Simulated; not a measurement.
The numbers below are computed, except where a source is named.
All-electron atom: a nucleus of charge 83.9 with 83 electrons in [Hg] 6p3. Level of theory: scalar-relativistic Kohn-Sham, SCAN, spin-polarised, spherical densities, finite nucleus; open shells are filled with parallel spins first (spin-orbit coupling, left out, can overturn this in heavy ions); meta-GGA in the generalised Kohn-Sham scheme; Fermi nuclear charge, rms radius 5.5211 fm (a radial shooting solver on a logarithmic mesh with Libxc functionals).

Normalised radial functions P(r) = r R(r), r in bohr:

```
   r/bohr * 6s down (the largest magnitude, 0.81, reaches the edge; | marks zero)
 0.001736                             | *
 0.002739                             | *
 0.004288                             |  *
 0.006765                             |  *
  0.01067                             | *
  0.01684                             *
  0.02657                          *  |
  0.04192                        *    |
  0.06614                            *|
   0.1035                             |     *
   0.1633                             |   *
   0.2577                    *        |
   0.4066                            *|
   0.6414                             |              *
    1.012                         *   |
    1.597  *                          |
    2.499         *                   |
    3.943                        *    |
    6.221                             *
```

6s down: eigenvalue -22.983 eV, 5 radial nodes at r = 0.0180, 0.0728, 0.187, 0.420, 0.959 bohr, <r> = 2.01 bohr, 90 % of the charge inside 2.89 bohr.

The calculation behind this took 0.37 s of wall time on one thread (processor not recorded).
